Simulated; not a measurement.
Results of a calculation; reference values are marked as such.
Isoelectronic series with 10 electrons, each ion in its NIST ground configuration. Level of theory: scalar-relativistic Kohn-Sham, PBE, spin-polarised, spherical densities, point nucleus (a radial shooting solver on a logarithmic mesh with Libxc functionals). Total energies (hartree) and orbital eigenvalues (eV):

ion,configuration,E (hartree),2p,2s,1s
Ne,[Ne],-129.01346,-13.3341,-36.4051,-830.8047
Ar8+,[Ne],-507.99391,-395.3630,-461.2655,-3295.702
Fe16+,[Ne],-1148.50635,-1219.904,-1336.020,-7548.436
Se24+,[Ne],-2056.55415,-2488.915,-2670.679,-13632.89
Mo32+,[Ne],-3241.15891,-4209.850,-4485.758,-21620.02
Sn40+,[Ne],-4714.65934,-6393.128,-6810.635,-31608.84
Ce48+,[Ne],-6493.3981,-9052.006,-9685.464,-43732.82
Dy56+,[Ne],-8598.7879,-12202.67,-13164.43,-58170.19
W64+,[Ne],-11058.9621,-15864.42,-17320.89,-75159.94
Pb72+,[Ne],-13911.4162,-20059.88,-22255.71,-95027.61
Th80+,[Ne],-17207.4438,-24815.33,-28111.44,-118228.7
Cf88+,[Ne],-21020.1211,-30160.98,-35098.09,-145427.5
Sg96+,[Ne],-25460.1041,-36131.28,-43544.60,-177652.5

Cost: 13 timed runs behind this needed 0.08 to 0.12 s of wall time each (median 0.1 s), on one thread (processor not recorded).
